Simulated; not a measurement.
Charge is removed step by step from the 6p3/2 level of neutral radon, starting from [Hg] 6p(1/2: 2, 3/2: 4). Method: Dirac Kohn-Sham, BLYP, spin-unpolarised, spherical densities, finite nucleus; Fermi nuclear charge, rms radius 5.6915 fm; computed with a radial shooting solver on a logarithmic mesh with Libxc functionals.

| removed (e) | E - E(0) (eV) | eigenvalue (eV) | E minus straight line (eV) |
|---|---|---|---|
| 0 | 0.000 | -6.623 | 0.000 |
| 0.1 | 0.700 | -7.375 | -0.353 |
| 0.2 | 1.475 | -8.138 | -0.630 |
| 0.3 | 2.328 | -8.911 | -0.830 |
| 0.4 | 3.258 | -9.694 | -0.952 |
| 0.5 | 4.267 | -10.487 | -0.996 |
| 0.6 | 5.356 | -11.288 | -0.959 |
| 0.7 | 6.525 | -12.099 | -0.843 |
| 0.8 | 7.776 | -12.918 | -0.644 |
| 0.9 | 9.109 | -13.746 | -0.364 |
| 1 | 10.525 | -14.582 | 0.000 |

Removing the whole electron costs 10.525 eV by Delta-SCF, against 6.623 eV from minus the eigenvalue at the starting occupation. Slater's transition state (half an electron removed) gives 10.487 eV. Integrating minus the eigenvalue over the occupation (Janak's theorem) gives 10.525 eV. The mean slope of the eigenvalue, de/dn, is 7.96 eV per electron. Ionisation energy of Rn in the NIST Atomic Spectra Database: 10.749 eV (measured).

Beside tabulated values, note that spin-unpolarised runs miss the spin-polarisation part of the exchange energy of open shells.

Time and hardware: 11 timed runs behind this took 0.16 to 0.17 s of wall time each (median 0.17 s), on one thread (processor not recorded).
